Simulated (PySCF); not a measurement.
Species: propyl lactate, C6H12O3.
Numbering: `[CH3:1][CH2:2][CH2:3][O:4][C:5](=[O:6])[C@H:7]([CH3:8])[OH:9]` (hydrogens: H10, H11, H12 on C1; H13, H14 on C2; H15, H16 on C3; H17 on C7; H18, H19, H20 on C8; H21 on O9)

The same species was optimised twice, with GFN2-xTB and with PBE0-D3(BJ)/def2-SVP (PySCF), and the same property calculations (PySCF, gas phase) were run on both structures.

```json
{"coordinate": "C7–C8 (Å)", "GFN2-xTB": "1.537", "PBE0-D3(BJ)/def2-SVP": "1.522", "change": "-0.015"}
{"coordinate": "C2–C3 (Å)", "GFN2-xTB": "1.526", "PBE0-D3(BJ)/def2-SVP": "1.515", "change": "-0.011"}
{"coordinate": "C7–O9 (Å)", "GFN2-xTB": "1.400", "PBE0-D3(BJ)/def2-SVP": "1.391", "change": "-0.009"}
{"coordinate": "C5–C7 (Å)", "GFN2-xTB": "1.524", "PBE0-D3(BJ)/def2-SVP": "1.517", "change": "-0.007"}
{"coordinate": "C1–C2 (Å)", "GFN2-xTB": "1.523", "PBE0-D3(BJ)/def2-SVP": "1.520", "change": "-0.003"}
{"coordinate": "C5=O6 (Å)", "GFN2-xTB": "1.206", "PBE0-D3(BJ)/def2-SVP": "1.208", "change": "+0.002"}
{"coordinate": "C3–O4 (Å)", "GFN2-xTB": "1.431", "PBE0-D3(BJ)/def2-SVP": "1.430", "change": "-0.001"}
{"coordinate": "O4–C5 (Å)", "GFN2-xTB": "1.325", "PBE0-D3(BJ)/def2-SVP": "1.326", "change": "+0.001"}
{"coordinate": "C5–C7–C8 (°)", "GFN2-xTB": "108.3", "PBE0-D3(BJ)/def2-SVP": "111.7", "change": "+3.4"}
{"coordinate": "C1–C2–C3 (°)", "GFN2-xTB": "110.9", "PBE0-D3(BJ)/def2-SVP": "111.8", "change": "+0.9"}
{"coordinate": "O4–C5–C7 (°)", "GFN2-xTB": "112.4", "PBE0-D3(BJ)/def2-SVP": "113.3", "change": "+0.9"}
{"coordinate": "O4–C5–O6 (°)", "GFN2-xTB": "125.5", "PBE0-D3(BJ)/def2-SVP": "124.7", "change": "-0.8"}
{"coordinate": "C8–C7–O9 (°)", "GFN2-xTB": "112.0", "PBE0-D3(BJ)/def2-SVP": "111.3", "change": "-0.7"}
{"coordinate": "C5–C7–O9 (°)", "GFN2-xTB": "109.4", "PBE0-D3(BJ)/def2-SVP": "108.9", "change": "-0.5"}
{"coordinate": "C2–C3–O4 (°)", "GFN2-xTB": "111.7", "PBE0-D3(BJ)/def2-SVP": "111.9", "change": "+0.2"}
{"coordinate": "C3–O4–C5 (°)", "GFN2-xTB": "117.3", "PBE0-D3(BJ)/def2-SVP": "117.2", "change": "-0.1"}
{"coordinate": "C1–C2–C3–O4 (°)", "GFN2-xTB": "175", "PBE0-D3(BJ)/def2-SVP": "177", "change": "+2"}
{"coordinate": "C2–C3–O4–C5 (°)", "GFN2-xTB": "82", "PBE0-D3(BJ)/def2-SVP": "84", "change": "+2"}
{"coordinate": "C3–O4–C5–O6 (°)", "GFN2-xTB": "1", "PBE0-D3(BJ)/def2-SVP": "0", "change": "-1"}
{"coordinate": "O4–C5–C7–C8 (°)", "GFN2-xTB": "-74", "PBE0-D3(BJ)/def2-SVP": "-56", "change": "+18"}
```

Rotational constants: A = 4060, B = 743.3, C = 684.8 MHz (GFN2-xTB) against A = 4056, B = 751.1, C = 679.6 MHz (PBE0-D3(BJ)/def2-SVP). Point groups within 0.08 Å: C1 and C1.

On the GFN2-xTB structure: HOMO (eV) -7.82 [PBE0/pcSseg-1]; LUMO (eV) 0.11 [PBE0/pcSseg-1]; dipole (D) 2.96 [PBE0/pcSseg-1]; GIAO shielding of C1 (ppm) 175.7 [PBE0/pcSseg-1]; GIAO shielding of C2 (ppm) 161.2 [PBE0/pcSseg-1]; GIAO shielding of C3 (ppm) 116.3 [PBE0/pcSseg-1]; GIAO shielding of O4 (ppm) 130.2 [PBE0/pcSseg-1]; GIAO shielding of C5 (ppm) 0.7 [PBE0/pcSseg-1]; GIAO shielding of O6 (ppm) -62.1 [PBE0/pcSseg-1]; GIAO shielding of C7 (ppm) 116.0 [PBE0/pcSseg-1]; GIAO shielding of C8 (ppm) 161.3 [PBE0/pcSseg-1].

**Question.** What do these properties become on the PBE0-D3(BJ)/def2-SVP structure?

**Answer.** 
```csv
property,level,on GFN2-xTB,on PBE0-D3(BJ)/def2-SVP,change
HOMO (eV),PBE0/pcSseg-1,-7.82,-7.82,0.00
LUMO (eV),PBE0/pcSseg-1,0.11,0.01,-0.10
dipole (D),PBE0/pcSseg-1,2.96,3.20,+0.24
"energy, GFN2-xTB geometry as zero (kcal/mol)",PBE0/pcSseg-1,0.0,-0.6,-0.6
GIAO shielding of C1 (ppm),PBE0/pcSseg-1,175.7,173.7,-2.0
GIAO shielding of C2 (ppm),PBE0/pcSseg-1,161.2,160.6,-0.6
GIAO shielding of C3 (ppm),PBE0/pcSseg-1,116.3,116.0,-0.3
GIAO shielding of O4 (ppm),PBE0/pcSseg-1,130.2,131.8,+1.6
GIAO shielding of C5 (ppm),PBE0/pcSseg-1,0.7,-0.1,-0.8
GIAO shielding of O6 (ppm),PBE0/pcSseg-1,-62.1,-65.5,-3.4
GIAO shielding of C7 (ppm),PBE0/pcSseg-1,116.0,117.5,+1.5
GIAO shielding of C8 (ppm),PBE0/pcSseg-1,161.3,162.2,+0.9
```

The heavy atoms differ by 0.158 Å rms after alignment. Among bonds between heavy atoms C7–C8 changes most (-0.015 Å). Changes are differences of the printed values. Neither structure is proved a minimum here.

Wall time of the runs with 21 atoms in the input: PBE0/pcSseg-1 NMR shielding (2 runs), 48 to 61 s each; PBE0-D3(BJ)/def2-SVP geometry optimisation, 4.9 min. They ran on one thread of Arm Neoverse N1 or Arm Neoverse V1. This isn't a like-for-like benchmark. The hosts were shared, so the times are rough.
